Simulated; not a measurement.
Consider the formal exchange of groups at a B–C bond: `BCB(C)Cl` + `CCC(C)Cl` → `BCBCl` + `CC(C)C(C)Cl`.

Program: an electronic-structure code. Geometries: PBE0-D4/def2-TZVP. ΔE: electronic, gas phase. CBS: MP2 limit from def2 TZ/QZ plus the TZ coupled-cluster correction, frozen cores. Functionals use def2-TZVPP. B3LYP here is the variant with VWN-RPA as its local correlation; programs differ in this. Each species was taken in one conformer, which may not be the lowest.

```csv
level,ΔE (kJ/mol),difference from CCSD(T)/CBS
PBE-D4,56.9,6.2
PBE0-D4,56.3,5.6
B3LYP-D4,55.8,5.1
ωB97X-V,52.4,1.7
ωB97M-V,54.0,3.3
B2PLYP,54.7,4.0
PBE,58.6,7.9
B3LYP,58.4,7.7
HF/def2-TZVPP,55.7,5.0
MP2/def2-TZVPP,49.4,-1.3
CCSD/def2-TZVPP,50.6,-0.1
CCSD(T)/def2-TZVPP,49.5,-1.2
HF/def2-QZVPP,55.6,4.9
HF/CBS(def2),55.6,4.9
MP2/CBS(def2),50.6,-0.1
CCSD/CBS(def2),51.8,1.1
CCSD(T)/CBS,50.7,0
```

Largest T1 diagnostic among the species: 0.012.

In def2-TZVPP, CCSD(T) changes the Hartree–Fock value by −6.2 kJ/mol (the triples alone add −1.1 kJ/mol) and MP2 changes it by −6.3 kJ/mol.

CCSD(T)/CBS has its own doubt, a few kJ/mol and more with outer-core shells, so smaller differences from it don't rank the levels.

Wall-clock times of runs on species here: PBE0-D4/def2-TZVP vibrational analysis (2 runs), 2 to 3.1 min each. They ran on 2 to 4 threads of Arm Neoverse V1 or Arm Neoverse V2. Shared hosts; development build.
